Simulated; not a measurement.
Sg+, 105 electrons, occupied as [Rn] 5f13.5 6d4 7s1 7p0.5 (fractional occupations, a model configuration).

Calculated with a radial shooting solver on a logarithmic mesh with Libxc functionals: Dirac Kohn-Sham, PBE, spin-unpolarised, spherical densities, finite nucleus; open shells fill j = l - 1/2 first; Fermi nuclear charge, rms radius 5.97 fm (estimated from 0.836 A^(1/3) + 0.57 fm).

Energy parts (eV):
| part | energy |
|---|---|
| total | -1108723.17 |
| kinetic | 1495460.28 |
| electron-nucleus | -2988864.80 |
| Hartree | 401780.62 |
| exchange-correlation | -17099.26 |

Orbitals (lengths in bohr, moments of r in powers of bohr; <r^-3> diverges for s and p1/2; r(90%) holds 90 % of the orbital's charge):
orbital  occ.  eigenvalue (eV)      <r>  <r^-3>  r(90%)  small-component weight
1s1/2       2        -165127.3  0.01088       -  0.0205                1.79e-01
2s1/2       2        -32682.65  0.04470       -  0.0718                4.35e-02
2p1/2       2        -31751.76  0.03523       -  0.0611                4.40e-02
2p3/2       4        -23781.13  0.04757   59900  0.0775                3.45e-02
3s1/2       2        -8619.837   0.1176       -   0.175                1.52e-02
3p1/2       2        -8174.388   0.1093       -   0.167                1.53e-02
3p3/2       4        -6271.794   0.1313   15850   0.197                1.25e-02
3d3/2       4        -5573.512   0.1122    2859   0.175                1.24e-02
3d5/2       6        -5226.675   0.1184    1995   0.183                1.17e-02
4s1/2       2        -2385.246   0.2528       -   0.362                5.83e-03
4p1/2       2        -2172.085   0.2488       -   0.361                5.74e-03
4p3/2       4        -1642.307   0.2898    4517   0.418                4.66e-03
4d3/2       4        -1308.575   0.2820   788.5   0.417                4.44e-03
4d5/2       6        -1218.268   0.2933   532.0   0.432                4.20e-03
4f5/2       6        -778.9517   0.2738   141.7   0.418                3.85e-03
4f7/2       8        -753.0373   0.2791   129.7   0.426                3.76e-03
5s1/2       2        -586.3218   0.5066       -   0.713                2.12e-03
5p1/2       2        -494.4851   0.5179       -   0.735                2.01e-03
5p3/2       4        -349.9891   0.6014    1224   0.853                1.58e-03
5d3/2       4        -215.8717   0.6461   188.2   0.934                1.35e-03
5d5/2       6        -194.8287   0.6730   124.2   0.974                1.26e-03
6s1/2       2         -99.8510    1.080       -    1.53                5.60e-04
6p1/2       2         -69.8944    1.176       -    1.68                4.70e-04
6p3/2       4         -44.3643    1.431   199.3    2.06                3.16e-04
5f5/2       6         -42.0064   0.8458   21.45    1.30                8.11e-04
5f7/2     7.5         -38.2491   0.8689   19.14    1.34                7.74e-04
7s1/2       1         -14.1456    2.797       -    4.05                7.99e-05
6d3/2       4         -12.8688    2.063   15.36    3.16                1.47e-04
6d5/2       0         -11.2410    2.219   9.250    3.42                1.26e-04
7p1/2     0.5          -8.6723    3.434       -    5.05                5.09e-05
7p3/2       0          -6.4316    4.216   17.63    6.17                3.39e-05

The highest occupied level is 7p1/2 at -8.672 eV. The configuration is held as typed, so some empty levels lie below it. The electron density at the nucleus is 2.053e+07 e/bohr^3.

Time and hardware: the calculation behind this took 0.3 s (wall time) on one thread (processor not recorded).
